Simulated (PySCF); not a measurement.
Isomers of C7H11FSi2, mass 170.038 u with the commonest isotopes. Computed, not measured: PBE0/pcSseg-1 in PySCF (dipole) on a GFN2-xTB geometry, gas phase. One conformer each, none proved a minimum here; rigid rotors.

Question: Order these by rotational constant A, largest first.
A. `[CH:1]#[C:2][Si@@:3]1([F:4])[CH:5]=[C:6]([CH2:7][CH2:8][CH3:9])[SiH2:10]1` with C5–C6–C7–C8 -122°, C6–C7–C8–C9 180°
B. `[CH:1]#[C:2][C@@:3]1([F:4])[SiH2:5][CH2:6][CH:7]=[C:8]1[SiH2:9][CH3:10]` with C7–C8–Si9–C10 136°, C2–C3–Si5–C6 101°, C3–Si5–C6–C7 17°, Si5–C6–C7–C8 -12°, C2–C3–C8–C7 -104°
C. `[CH3:1][SiH2:2][c:3]1[cH:4][cH:5][c:6]([SiH3:7])[cH:8][c:9]1[F:10]` with C1–Si2–C3–C4 -1°

Answer: A (2199 MHz), C (2123 MHz), B (1389 MHz).

Question: Order these by dipole moment, largest first.
A. `[CH:1]#[C:2][C@@:3]1([F:4])[SiH2:5][CH2:6][CH:7]=[C:8]1[SiH2:9][CH3:10]` with C7–C8–Si9–C10 136°, C2–C3–Si5–C6 101°, C3–Si5–C6–C7 17°, Si5–C6–C7–C8 -12°, C2–C3–C8–C7 -104°
B. `[CH:1]#[C:2][Si@@:3]1([F:4])[CH:5]=[C:6]([CH2:7][CH2:8][CH3:9])[SiH2:10]1` with C5–C6–C7–C8 -122°, C6–C7–C8–C9 180°
C. `[CH3:1][SiH2:2][c:3]1[cH:4][cH:5][c:6]([SiH3:7])[cH:8][c:9]1[F:10]` with C1–Si2–C3–C4 -1°

Answer: A (2.47 D), B (2.30 D), C (1.73 D).

Question: Order these by out-of-plane moment Σ m c² = (Ia + Ib − Ic)/2, largest first.
A. `[CH:1]#[C:2][C@@:3]1([F:4])[SiH2:5][CH2:6][CH:7]=[C:8]1[SiH2:9][CH3:10]` with C7–C8–Si9–C10 136°, C2–C3–Si5–C6 101°, C3–Si5–C6–C7 17°, Si5–C6–C7–C8 -12°, C2–C3–C8–C7 -104°
B. `[CH3:1][SiH2:2][c:3]1[cH:4][cH:5][c:6]([SiH3:7])[cH:8][c:9]1[F:10]` with C1–Si2–C3–C4 -1°
C. `[CH:1]#[C:2][Si@@:3]1([F:4])[CH:5]=[C:6]([CH2:7][CH2:8][CH3:9])[SiH2:10]1` with C5–C6–C7–C8 -122°, C6–C7–C8–C9 180°

Answer: A (112.52 u·Å²), C (103.91 u·Å²), B (7.39 u·Å²).

| SMILES | point group | Ia (u·Å²) | Ib (u·Å²) | Ic (u·Å²) | κ | μa (D) | μb (D) | μc (D) |
| --- | --- | --- | --- | --- | --- | --- | --- | --- |
| C#C[Si@@]1(F)C=C(CCC)[SiH2]1 | C1 | 229.82 | 1185.50 | 1207.50 | -0.99 | 1.36 | 1.48 | 1.12 |
| C[SiH2]c1ccc([SiH3])cc1F | – | 238.04 | 1013.08 | 1236.34 | -0.89 | 0.19 | 1.72 | 0.00 |
| C#C[C@@]1(F)[SiH2]CC=C1[SiH2]C | C1 | 363.82 | 628.31 | 767.09 | -0.60 | 1.38 | 0.54 | 1.98 |

Timing: 3 timed runs behind this (PBE0/pcSseg-1 NMR shielding; inputs of 21 atoms) took 91 s to 2.2 min of wall time each, on one thread of Arm Neoverse N1. The hosts were shared, so the times are rough.
